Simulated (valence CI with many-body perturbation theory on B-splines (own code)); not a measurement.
**Energy levels of Mt96+**

Calculated by relativistic CI+MBPT: three valence electrons over a frozen Dirac-Fock core [Ne], a basis of 11 s, 11 p, 10 d, 8 f, 5 g, 2 h functions for each j, with the one-electron correlation potential Σ1 (screened to all orders), the two-electron term Σ2, the three-electron term Σ3, Breit, model QED; selected single and double excitations, second order for the rest, scaled by the run's own slope (own B-spline code, finite nucleus).

No measured spectrum was set against this ion. As an estimate, large intervals hold to a few tenths of a per cent, small ones and those within an open d or f shell to about a per cent.

Levels 46 to 90 of 180, with energies above the lowest level, (3s^2 3p1/2) J=1/2. "Leading %" is the weight of the configuration and term that name the level; weights of strongly mixed levels are sums over their largest components and can fall short. In the jj column 3d3/2^4 stands for four electrons in 3d with j = 3/2. Lifetimes count E1, E2, E3, M1 and M2 decay at the calculated energies, and are blank where another channel may lead or the interval is too uncertain; long ones can be off by a factor of two.

| No. | Configuration | Term | J | E (Ry) | Leading % | Second component | Lifetime | Leading jj |
| --- | --- | --- | --- | --- | --- | --- | --- | --- |
| 46 | 3s3p3d | ⁴D° | 7/2 | 465.06 | 51 | 38 % 3s3p3d ²F° | 177 fs | 3s 3p3/2 3d5/2 (100 %) |
| 47 | 3s3p3d | ²D° | 3/2 | 465.77 | 45 | 34 % 3s3p3d ²P° | 64.9 fs | 3s 3p3/2 3d5/2 (99 %) |
| 48 | 3s3p3d | ²F° | 7/2 | 467.63 | 70 | 17 % 3s3p3d ⁴D° | 7.49 fs | 3s 3p3/2 3d5/2 (100 %) |
| 49 | 3s3p3d | ²P° | 1/2 | 468.46 | 82 | 9 % 3s3p3d ⁴D° | 181 fs | 3s 3p3/2 3d5/2 (99 %) |
| 50 | 3s3p3d | ²P° | 3/2 | 469.84 | 71 | 11 % 3s3p3d ⁴P° | 7.45 fs | 3s 3p3/2 3d5/2 (100 %) |
| 51 | 3s3p3d | ²D° | 5/2 | 470.04 | 61 | 22 % 3s3p3d ²F° | 7.83 fs | 3s 3p3/2 3d5/2 (99 %) |
| 52 | 3p3d² | ⁴G° | 5/2 | 475.68 | 49 | 38 % 3p3d² ²F° | 39.6 fs | 3p1/2 3d3/2^2 (100 %) |
| 53 | 3p3d² | ²P° | 1/2 | 481.38 | 51 | 35 % 3p3d² ⁴D° | 12.0 fs | 3p1/2 3d3/2^2 (100 %) |
| 54 | 3p3d² | ²D° | 3/2 | 481.62 | 43 | 31 % 3p3d² ⁴F° | 6.11 fs | 3p1/2 3d3/2^2 (100 %) |
| 55 | 3p²3d | ⁴D | 7/2 | 487.25 | 47 | 26 % 3p²3d ⁴F | 13.8 fs | 3p1/2 3p3/2 3d5/2 (92 %) |
| 56 | 3p²3d | ²G | 9/2 | 487.61 | 53 | 27 % 3p²3d ⁴F | 37.2 fs | 3p1/2 3p3/2 3d5/2 (80 %) |
| 57 | 3p²3d | ²P | 3/2 | 488.57 | 50 | 18 % 3p²3d ⁴P | 17.1 fs | 3p1/2 3p3/2 3d5/2 (89 %) |
| 58 | 3p²3d | ²D | 5/2 | 488.75 | 37 | 13 % 3p²3d ²F | 28.7 fs | 3p1/2 3p3/2 3d5/2 (79 %) |
| 59 | 3s3d² | ⁴F | 7/2 | 489.55 | 37 | 27 % 3p²3d ²F | 21.5 fs | 3p1/2 3p3/2 3d5/2 (50 %) |
| 60 | 3p²3d | ⁴P | 5/2 | 490.52 | 41 | 28 % 3p²3d ²F | 12.7 fs | 3p1/2 3p3/2 3d5/2 (87 %) |
| 61 | 3s3d² | ⁴F | 5/2 | 491.38 | 56 | 16 % 3s3d² ⁴P | 9.98 fs | 3s 3d3/2 3d5/2 (92 %) |
| 62 | 3p²3d | ²P | 1/2 | 491.43 | 36 | 30 % 3p²3d ²S | 57.3 fs | 3p1/2 3p3/2 3d5/2 (70 %) |
| 63 | 3p²3d | ²D | 3/2 | 492.20 | 44 | 15 % 3p²3d ⁴D | 14.9 fs | 3p1/2 3p3/2 3d5/2 (81 %) |
| 64 | 3s3d² | ⁴P | 3/2 | 492.23 | 81 | 9 % 3s3d² ²D | 10.9 fs | 3s 3d3/2 3d5/2 (99 %) |
| 65 | 3s3d² | ⁴F | 7/2 | 492.37 | 36 | 30 % 3s3d² ²G | 9.90 fs | 3s 3d3/2 3d5/2 (66 %) |
| 66 | 3s3d² | ²G | 9/2 | 493.93 | 60 | 20 % 3s3d² ⁴F | 6.57 fs | 3s 3d3/2 3d5/2 (80 %) |
| 67 | 3s3d² | ²G | 7/2 | 494.84 | 50 | 21 % 3s3d² ²F | 6.81 fs | 3s 3d3/2 3d5/2 (76 %) |
| 68 | 3s3d² | ²F | 5/2 | 494.88 | 39 | 24 % 3s3d² ⁴P | 5.93 fs | 3s 3d3/2 3d5/2 (74 %) |
| 69 | 3s3d² | ²P | 3/2 | 495.92 | 35 | 17 % 3s3d² ²D | 5.86 fs | 3s 3d3/2 3d5/2 (71 %) |
| 70 | 3s3d² | ²P | 1/2 | 496.93 | 46 | 24 % 3s3d² ⁴P | 5.56 fs | 3s 3d3/2 3d5/2 (70 %) |
| 71 | 3p3d² | ⁴G° | 7/2 | 512.70 | 52 | 17 % 3p3d² ²G° | 346 fs | 3p1/2 3d3/2 3d5/2 (100 %) |
| 72 | 3p3d² | ²D° | 5/2 | 513.06 | 24 | 23 % 3p3d² ⁴F° | 164 fs | 3p1/2 3d3/2 3d5/2 (100 %) |
| 73 | 3p3d² | ⁴D° | 3/2 | 513.88 | 41 | 19 % 3p3d² ²D° | 244 fs | 3p1/2 3d3/2 3d5/2 (100 %) |
| 74 | 3p3d² | ²H° | 9/2 | 514.33 | 57 | 31 % 3p3d² ²G° | 409 fs | 3p1/2 3d3/2 3d5/2 (100 %) |
| 75 | 3p3d² | ⁴P° | 1/2 | 514.34 | 50 | 28 % 3p3d² ⁴D° | 338 fs | 3p1/2 3d3/2 3d5/2 (100 %) |
| 76 | 3p3d² | ²D° | 5/2 | 517.85 | 28 | 17 % 3p3d² ⁴D° | 9.37 fs | 3p1/2 3d3/2 3d5/2 (100 %) |
| 77 | 3p3d² | ²F° | 7/2 | 518.45 | 50 | 29 % 3p3d² ²G° | 9.72 fs | 3p1/2 3d3/2 3d5/2 (100 %) |
| 78 | 3p3d² | ²P° | 3/2 | 519.23 | 34 | 23 % 3p3d² ⁴D° | 8.91 fs | 3p1/2 3d3/2 3d5/2 (100 %) |
| 79 | 3s3d² | ⁴F | 9/2 | 526.51 | 76 | 24 % 3s3d² ²G | 185 fs | 3s 3d5/2^2 (100 %) |
| 80 | 3s3d² | ²D | 5/2 | 528.47 | 49 | 43 % 3s3d² ⁴P | 162 fs | 3s 3d5/2^2 (100 %) |
| 81 | 3s3d² | ²F | 7/2 | 529.49 | 63 | 20 % 3s3d² ²G | 140 fs | 3s 3d5/2^2 (99 %) |
| 82 | 3s3d² | ²D | 3/2 | 530.18 | 45 | 42 % 3s3d² ²P | 130 fs | 3s 3d5/2^2 (99 %) |
| 83 | 3s3d² | ²S | 1/2 | 532.35 | 62 | 23 % 3s3d² ⁴P | 130 fs | 3s 3d5/2^2 (99 %) |
| 84 | 3p3d² | ⁴D° | 7/2 | 550.98 | 41 | 28 % 3p3d² ²F° | 198 fs | 3p1/2 3d5/2^2 (100 %) |
| 85 | 3p3d² | ²G° | 9/2 | 551.70 | 38 | 25 % 3p3d² ⁴G° | 224 fs | 3p1/2 3d5/2^2 (100 %) |
| 86 | 3p3d² | ²P° | 3/2 | 552.47 | 30 | 24 % 3p3d² ²D° | 181 fs | 3p1/2 3d5/2^2 (100 %) |
| 87 | 3p3d² | ²F° | 5/2 | 552.87 | 39 | 29 % 3p3d² ²D° | 193 fs | 3p1/2 3d5/2^2 (100 %) |
| 88 | 3p3d² | ²P° | 1/2 | 555.90 | 70 | 21 % 3p3d² ⁴D° | 155 fs | 3p1/2 3d5/2^2 (100 %) |
| 89 | 3s²4s | ²S | 1/2 | 615.35 | 99 |  | 1.94 fs | 3s^2 4s (99 %) |
| 90 | 3p³ | ²P° | 3/2 | 621.49 | 50 | 28 % 3p³ ²D° | 3.22 fs | 3p3/2^3 (100 %) |

Where two levels of one J and parity lie close, their mixing, g and order are uncertain.

Time and hardware: the run behind this took 83 s on one thread of Arm Neoverse V1. The host was shared with other jobs, which can slow a run.
